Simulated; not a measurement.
Reactions of `[CH3][AlH][CH2][GeH3]`.

Computed with an electronic-structure code on PBE0-D4/def2-TZVP structures; ΔE is electronic, products minus reactants. CBS: MP2 limit from def2 TZ/QZ plus the TZ coupled-cluster correction, frozen cores. This one scheme is used for every species. Functionals use def2-TZVPP. B3LYP here is the variant with VWN-RPA as its local correlation; programs differ in this. Triplets are unrestricted, without spin–orbit coupling. def2 core potentials past Kr. For Ge, Te outer-core shells are correlated without core-valence functions, which leaves a few kJ/mol of doubt a bond. Scalar relativity is left out up to krypton. One conformer a species, not always the lowest. Close contacts that the SMILES don't draw, and that count in the energies: S···Al 2.50 Å in `[CH3][AlH][CH2]S`.

| reaction | B2PLYP (kcal/mol) | CCSD/CBS(def2) (kcal/mol) | B3LYP-D4 (kcal/mol) |
| --- | --- | --- | --- |
| `[CH3][AlH][CH2][GeH3]` + `NC(=O)S` → `[CH3][AlH][C](=O)S` + `N[CH2][GeH3]` | 27.4 | 27.2 | 26.9 |
| `[CH3][AlH][CH2][GeH3]` + `OC[TeH]` → `OC[Te][GeH3]` + `[CH3][AlH][CH3]` | -16.3 | -15.5 | -16.9 |
| `[CH3][AlH][CH2][GeH3]` + NH₃ → `[NH2][AlH][CH2][GeH3]` + CH₄ | -25.9 | -25.1 | -25.8 |
| `[CH3][AlH][CH2][GeH3]` + benzene → `[CH3][AlH][c]1ccccc1` + `[CH3][GeH3]` | -0.1 | 0.8 | -0.3 |
| `[CH3][AlH][CH2][GeH3]` + `CBN` → `CB[NH][AlH][CH3]` + `[CH3][GeH3]` | -18.0 | -17.4 | -17.7 |
| `[CH3][AlH][CH2][GeH3]` + H₂S → `[CH3][AlH][CH2]S` + GeH₄ | 7.5 | 9.1 | 6.9 |
| `[CH3][AlH][CH2][GeH3]` → `[CH3][AlH][GeH3]` + `[CH2]` (triplet) | 104.0 | 104.0 | 103.7 |
| `[CH3][AlH][CH2][GeH3]` + HCl → `[CH3][AlH][Cl]` + `[CH3][GeH3]` | -40.8 | -39.7 | -39.9 |
| `[CH3][AlH][CH2][GeH3]` + `[SiH3]S` → `[SiH3]S[CH2][GeH3]` + `[CH3][AlH2]` | 16.9 | 17.0 | 16.0 |
| `[CH3][AlH][CH2][GeH3]` + CH₃OH → `C[O][GeH3]` + `[CH3][AlH][CH3]` | -7.4 | -5.1 | -7.1 |

Give the CCSD(T)/CBS values in the same order. (An estimate is asked.)

The calculation gave: 26.6, -15.5, -25.0, 0.5, -17.1, 8.3, 106.9, -39.1, 16.8, -4.9 kcal/mol.

Largest T1 diagnostic: 0.016, for `[CH3][AlH][C](=O)S`.

Wall-clock times of runs on species here (2 to 17 atoms): PBE0-D4/def2-TZVPP single point (27 runs), 0.2 to 5 s each on 2 to 4 threads, plus one NVIDIA H100 GPU for one of the runs; PBE0-D4/def2-TZVP vibrational analysis (21 runs), 1.5 s to 3.6 min each on 2 to 4 threads. They ran on various AMD EPYC, Arm Neoverse and Intel Xeon processors (where recorded). Some hosts and some GPUs were shared with other jobs. The program was a development build.
